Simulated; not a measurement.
Consider the hydrogenolysis of a B–O bond: `COB(N)N` + H₂ → `NBN` + CH₃OH.

Calculated with an electronic-structure code (gas phase, PBE0-D4/def2-TZVP geometries, no zero-point term in ΔE). CCSD(T)/CBS adds triple-zeta CCSD(T) − MP2 to the extrapolated MP2 energy (def2 sets, frozen cores). This one scheme is used for every species. DFT in def2-TZVPP. B3LYP here is the variant with VWN-RPA as its local correlation; programs differ in this. One conformer a species, not always the lowest.

```csv
level,ΔE (kJ/mol)
B3LYP-D4,81.4
PBE,69.9
```

Q: What does CCSD(T)/CBS give? (An estimate is asked.)

A: The calculation gave: +81.5 kJ/mol. The listed levels differ from it by -0.1, -11.6 kJ/mol.

Q: What do rigid-rotor, harmonic-oscillator terms from PBE0-D4/def2-TZVP frequencies (298.15 K, 1 bar) make of the CCSD(T)/CBS value? (Best estimate.)

A: The calculation gave: ΔZPE = +20.4 kJ/mol, ΔH = +96.9 kJ/mol, ΔS = 32 J/(mol·K), ΔG = +87.5 kJ/mol.

Largest T1 diagnostic among the species: 0.011.

At CCSD(T), def2-SVP lies +6.4 kJ/mol from the extrapolated value and def2-TZVPP −0.1 kJ/mol. In def2-TZVPP, CCSD(T) changes the Hartree–Fock value by +9.6 kJ/mol (the triples alone add +2.8 kJ/mol) and MP2 changes it by +13.6 kJ/mol. Leaving LDA and LC-ωPBE aside and taking each functional with its dispersion term where it has one, the values, not all of them listed here, spread over 9.6 kJ/mol, from PBE-D4 to r2SCAN-D4. LDA lies +17.3 kJ/mol from PBE without D4.

CCSD(T)/CBS has its own doubt, a few kJ/mol and more with outer-core shells, so smaller differences from it don't rank the levels.

Wall times of runs on species here (2 to 12 atoms): CCSD(T)/def2-SVP single point (4 runs), 0.1 to 4.4 s each on 2 to 4 threads; LC-wPBE/def2-TZVPP single point, 1.9 s on 4 threads; r2SCAN-D4/def2-TZVPP single point (4 runs), 0.2 to 3.8 s each on 2 to 4 threads; PBE0-D4/def2-TZVP vibrational analysis (4 runs), 0.15 s to 1.8 min each on 2 to 4 threads. The processor was Arm Neoverse V2 (where recorded). Some hosts were shared with other jobs. The program was a development build.
